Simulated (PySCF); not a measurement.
## One molecule, a ladder of functionals, a line

Molecule: SMILES [SiH3]O/C=C\Br, C$_{2}$H$_{5}$BrOSi.

Numbering as in the mapped SMILES `[SiH3:1][O:2]/[CH:3]=[CH:4]\[Br:5]` (H(Xn): hydrogen on atom n).

GIAO shieldings (ppm, equivalent atoms averaged) in PySCF on the PBE0-D3(BJ)/def2-SVP geometry, basis pcSseg-2, gas phase, non-relativistic:

| functional | exact exchange (%) | σ(Si1) | σ(O2) | σ(Br5) |
| --- | --- | --- | --- | --- |
| BLYP | 0 | 352.4 | 212.4 | 2180.3 |
| BP86 | 0 | 358.1 | 216.8 | 2215.1 |
| PBE | 0 | 358.9 | 216.0 | 2220.0 |
| B3LYP | 20 | 364.6 | 224.5 | 2245.6 |
| PBE0 | 25 | 374.6 | 230.3 | 2297.1 |
| BHandHLYP | 50 | 384.1 | 240.4 | 2333.3 |
| HF | 100 | 422.1 | 263.7 | 2469.6 |

(1) Fit each shielding as a line in the percentage of exact exchange.

(2) What does the line predict for mPW1PW91 (25 %), and what does the run give?

Results:

(1) σ(Si1) = 355.5 + 0.65 x (rms 3.1 ppm); σ(O2) = 215.6 + 0.49 x (rms 1.7 ppm); σ(Br5) = 2206.7 + 2.64 x (rms 15.9 ppm). The functionals also differ in their semilocal parts, which the line can't hold; Hartree–Fock has no correlation at all.

(2) σ(Si1): 371.8 predicted, 374.1 computed; σ(O2): 227.8 predicted, 230.0 computed; σ(Br5): 2272.7 predicted, 2290.1 computed ppm.

Cost: 8 timed runs behind this (inputs of 10 atoms) took 24 to 49 s of wall time each (median 36 s), on one thread of Arm Neoverse V1. For example: HF/pcSseg-2 NMR shielding, 24 s; B3LYP/pcSseg-2 NMR shielding, 34 s; BP86/pcSseg-2 NMR shielding, 48 s; BLYP/pcSseg-2 NMR shielding, 49 s. Each time covers all that its run computed. The hosts were shared, so the times are rough.
